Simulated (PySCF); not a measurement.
Lowest empty level (eV) of eight compounds of closed-shell metals: PBE beside PBE0, computed with PySCF for isolated molecules in the bases named; differences from unrounded values. The eight are the first of their class met in an unordered collection, after screening for sound electronic states; none was chosen by its value. Each molecule has one DFT geometry for both levels.

```csv
molecule,basis,PBE0,PBE,difference
"Al(Cl)(Me)(Et) (C₃H₈AlCl), SMILES C[CH2][Al]([CH3])[Cl]",def2-TZVP,-0.66,___,___
"Ga(Cl)2(OMe) (CH3Cl2GaO), SMILES [Cl][Ga]([Cl])[O]C",def2-TZVP,-1.74,___,___
"Al(F)(Br)(Et) (C2H5AlBrF), SMILES C[CH2][Al]([Br])[F]",def2-TZVP,-0.73,-1.50,-0.77
"Ga(Br)(OH)(NH2) (BrGaH3NO), SMILES [OH][Ga]([NH2])[Br]",def2-TZVP,-0.90,___,___
"Al(Br)(Me)2 (C₂H₆AlBr), SMILES [CH3][Al]([CH3])[Br]",def2-TZVP,-0.82,-1.59,-0.77
"Al2H4O4, SMILES [OH][Al]([OH])[Al]([OH])[OH]",def2-TZVP,-0.62,-1.38,-0.76
"Al(Cl)(Me)(OSiH3) (CH₆AlClOSi), SMILES [O]([Al]([Cl])[CH3])[SiH3]",def2-TZVP,-0.54,-1.37,-0.83
"F₂GaHSe, SMILES [F][Ga]([F])[SeH]",def2-TZVPD,-1.89,-2.79,-0.89
```

Fill in the missing entries. (An estimate is asked for; the answer gives what the named calculation found.)


- Ga(Cl)2(OMe) (CH3Cl2GaO), SMILES [Cl][Ga]([Cl])[O]C, PBE: -2.69
- Ga(Cl)2(OMe) (CH3Cl2GaO), SMILES [Cl][Ga]([Cl])[O]C, difference: -0.95
- Al(Cl)(Me)(Et) (C₃H₈AlCl), SMILES C[CH2][Al]([CH3])[Cl], PBE: -1.44
- Al(Cl)(Me)(Et) (C₃H₈AlCl), SMILES C[CH2][Al]([CH3])[Cl], difference: -0.78
- Ga(Br)(OH)(NH2) (BrGaH3NO), SMILES [OH][Ga]([NH2])[Br], PBE: -1.83
- Ga(Br)(OH)(NH2) (BrGaH3NO), SMILES [OH][Ga]([NH2])[Br], difference: -0.92

PBE lies below PBE0 in 8 and above it in 0 of the eight; the mean signed difference is -0.83 and the largest -0.95 eV.
